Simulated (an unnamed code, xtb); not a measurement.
One start, two levels: CH8OSi2 (intended: SMILES CO[SiH2][SiH3]), torsions set: C1-O2-Si3-Si4 = 0 deg, H5-C1-O2-Si3 = -60 deg, O2-Si3-Si4-H10 = -60 deg.

```xyz
12

C     -0.8154     0.0323     1.4392
O     -1.6314    -0.3935     0.3767
Si    -0.6936    -0.3977    -1.0793
Si     1.3930     0.2714    -0.6391
H      0.0588    -0.6432     1.5762
H     -1.4101    -0.0074     2.3748
H     -0.4848     1.0870     1.3047
H     -1.2960     0.5373    -2.0407
H     -0.6666    -1.7398    -1.6831
H      1.3625     1.6325    -0.0837
H      2.0043    -0.6439     0.3357
H      2.1792     0.2653    -1.8815
```
Charge 0, spin multiplicity 1.

With GFN2-xTB (xtb 6.7.1) the first stationary point (minimum) lies 57.9 kJ/mol below the start; the intended bonds are there; point group C1.

Task: What does B3LYP (VWN5)/def2-TZVP, restricted (unnamed code) give from the same start?

Result: The same connectivity: the first stationary point (minimum) lies 49.2 kJ/mol below the start; the intended bonds are there; point group C1.
Distances (Å): C1–O2 1.418, C1–H5 1.095, C1–H6 1.090, C1–H7 1.095, O2–Si3 1.652, Si3–Si4 2.362, Si3–H8 1.491, Si3–H9 1.481, Si4–H10 1.486, Si4–H11 1.485, Si4–H12 1.486; angles (°): O2–C1–H5 111.5, O2–C1–H6 108.0, O2–C1–H7 111.4, H5–C1–H6 108.5, H5–C1–H7 108.7, H6–C1–H7 108.6, C1–O2–Si3 125.1, O2–Si3–Si4 113.4, O2–Si3–H8 110.2, O2–Si3–H9 105.7, Si4–Si3–H8 108.4, Si4–Si3–H9 110.0, H8–Si3–H9 109.0, Si3–Si4–H10 111.5 (the first ones only). B3LYP (VWN5): Another start of this set ends 2.52 kJ/mol lower at this level (same bonds; that end against this one: another conformation, C–O–Si–Si torsions 180° against 68°; Cs). Bonds are judged by distance (1.2 times the sum of covalent radii, 1.32 for bridging hydrogen, 1.5 where pieces are held stiffly; atoms across a flat four-ring of two O, N, S or halogen bridges, and doubly bridged s-block atoms, are not joined).
